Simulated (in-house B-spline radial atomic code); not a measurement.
Whole-atom quantities along the 16-electron series, configuration [Ne] 3s2 3p4. Breit and QED terms are first order and not part of the total energy; the density at the nucleus is averaged over the nuclear charge. Computed with an all-electron radial atomic-structure program (B-spline basis): Dirac-Hartree-Fock, average of the configuration, finite nuclei.

```csv
ion,Z,E/Z² (Eh),Σ<r²> (bohr²),n(0)/Z³ (bohr⁻³),Lamb diamagnetic shielding (ppm),repulsion over attraction,Breit energy (eV),self-energy (eV),vacuum polarisation (eV),Dirac less non-relativistic energy (Eh)
Ra72+,88,-2.4,0.18169,5.7515,8720.57,0.032896,693.17,753.88,-168.25,-1814.88
Ac73+,89,-2.409,0.17643,6.0585,8881.96,0.032438,720.6,790.24,-179.24,-1912.99
Th74+,90,-2.418,0.17136,6.2881,9045.8,0.03199,748.83,828.2,-190.7,-2015.02
Pa75+,91,-2.4273,0.16647,6.6539,9214.2,0.031545,778.03,867.87,-203.21,-2122.46
U76+,92,-2.4366,0.16175,6.8821,9384.73,0.031111,808.04,909.29,-216.08,-2233.78
Np77+,93,-2.4462,0.15719,7.3134,9560.85,0.030678,839.13,952.67,-230.33,-2351.37
Pu78+,94,-2.4559,0.15279,7.5727,9738.99,0.030257,871.05,998.01,-244.9,-2472.96
Am79+,95,-2.4658,0.14854,7.9573,9922.35,0.029839,904.06,1045.43,-260.76,-2600.76
Cm80+,96,-2.476,0.14443,8.4559,10111.1,0.029423,938.19,1095.03,-277.98,-2734.97
Bk81+,97,-2.4863,0.14046,8.908,10303.6,0.029015,973.34,1146.82,-296.08,-2874.68
Cf82+,98,-2.4967,0.13661,9.3606,10500.7,0.028613,1009.59,1200.9,-315.29,-3020.48
Es83+,99,-2.5075,0.13289,9.8655,10703.2,0.028215,1047.02,1257.39,-335.87,-3172.99
Fm84+,100,?,?,?,?,?,?,?,?,?
Md85+,101,-2.5296,0.1258,10.943,11124.1,0.027432,1125.51,1378.26,-381.19,-3498.61
No86+,102,-2.541,0.12242,11.555,11343.6,0.027047,1166.69,1442.98,-406.28,-3672.62
Lr87+,103,-2.5527,0.11914,12.146,11568.5,0.026667,1209.17,1510.81,-432.82,-3853.94
Rf88+,104,?,?,?,?,?,?,?,?,?
Db89+,105,?,?,?,?,?,?,?,?,?
Sg90+,106,-2.5894,0.1099,14.38,12287.2,0.025543,1345.47,1735.83,-525.1,-4450.04
```

Question: Fill in the row of Fm84+.

Answer: E/Z² (Eh): -2.5184; Σ<r²> (bohr²): 0.12929; n(0)/Z³ (bohr⁻³): 10.37; Lamb diamagnetic shielding (ppm): 10910.6; repulsion over attraction: 0.027822; Breit energy (eV): 1085.62; self-energy (eV): 1316.45; vacuum polarisation (eV): -357.72; Dirac less non-relativistic energy (Eh): -3332.09.

Question: Fill in the row of Rf88+.

Answer: E/Z² (Eh): -2.5646; Σ<r²> (bohr²): 0.11597; n(0)/Z³ (bohr⁻³): 12.841; Lamb diamagnetic shielding (ppm): 11800.9; repulsion over attraction: 0.026289; Breit energy (eV): 1253.12; self-energy (eV): 1582.04; vacuum polarisation (eV): -461.5; Dirac less non-relativistic energy (Eh): -4043.93.

Question: Fill in the row of Db89+.

Answer: E/Z² (Eh): -2.5769; Σ<r²> (bohr²): 0.11289; n(0)/Z³ (bohr⁻³): 13.584; Lamb diamagnetic shielding (ppm): 12040.3; repulsion over attraction: 0.025914; Breit energy (eV): 1298.53; self-energy (eV): 1656.95; vacuum polarisation (eV): -492.21; Dirac less non-relativistic energy (Eh): -4242.5.

Question: With what power of Z does the column «Breit energy (eV)» change over this range?

Answer: A fit of the logarithm of its size against log Z from Z = 88 to 106 has slope 3.56.

Time and hardware: 38 timed runs behind this needed 0.02 to 0.73 s of wall time each (median 0.15 s), on one thread (processor not recorded).
